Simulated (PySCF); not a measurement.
[PtMe(CO)3]-, C4H3O3Pt (charge -1 and singlet state).
Cartesian coordinates in Å at the PBE0-D3(BJ)/def2-SVP level; atoms count from 1:
```xyz
11
C4H3O3Pt angstrom
Pt     0.035   -0.009   -0.682
C     -0.020   -0.005    1.540
H     -1.055    0.076    1.907
H      0.553    0.843    1.946
H      0.413   -0.933    1.946
C      1.935   -0.013   -0.988
O      3.089   -0.013   -1.100
C     -0.914    1.620   -1.061
O     -1.506    2.605   -1.212
C     -0.918   -1.637   -1.056
O     -1.513   -2.620   -1.208
```

Method: PBE0-D3(BJ)/def2-SVP geometry optimisation, gas phase, def2 core potentials past Kr (PySCF).

Q: Which atoms are bound to Pt1, and at what distances?

A: 4 atoms: C8 1.922 Å, C10 1.923 Å, C6 1.925 Å, C2 2.223 Å. The nearest atom not counted as bound is H3, at 2.81 Å (others tie with it).

Q: List the angles at Pt1.

A: 
```json
{"angle": "C6–Pt1–C8", "degrees": "117.2", "distance of the outer atoms (Å)": "3.28"}
{"angle": "C6–Pt1–C10", "degrees": "117.2", "distance of the outer atoms (Å)": "3.28"}
{"angle": "C8–Pt1–C10", "degrees": "115.8", "distance of the outer atoms (Å)": "3.26"}
{"angle": "C2–Pt1–C8", "degrees": "100.6", "distance of the outer atoms (Å)": "3.19"}
{"angle": "C2–Pt1–C10", "degrees": "100.6", "distance of the outer atoms (Å)": "3.19"}
{"angle": "C2–Pt1–C6", "degrees": "100.6", "distance of the outer atoms (Å)": "3.20"}
```

Q: What is the shape at Pt1?

A: Distorted tetrahedral: angles from 100.6° to 117.2°; τ4 = (360° − α − β)/141° = 0.89 with α and β the two widest (0 for a square, 1 for a tetrahedron). The Pt–C distances aren't all alike: 1.922 to 2.223 Å.

Q: What are the other bond lengths?

A: C2–H3, C2–H4, C2–H5 1.101 Å; C6–O7, C8–O9, C10–O11 1.159 Å.

Q: Give some angles away from the centre.

A: Pt1–C6–O7 176.4°.

Point group: near C3v, missed by 0.15 Å at most; the miss may be what the optimiser left on a soft mode (C3 holds within 0.08 Å). Charge -1, singlet. The geometry's basis has no diffuse functions, a weakness for an anion. Not checked by PBE0-D3(BJ)/def2-SVP frequencies.

Cost: the PBE0-D3(BJ)/def2-SVP geometry optimisation behind this (11 atoms in its input) took 2.1 min (wall time) on one thread of AMD EPYC 7R43, with a peak memory of 0.53 GiB. The host was shared, so the time is rough.
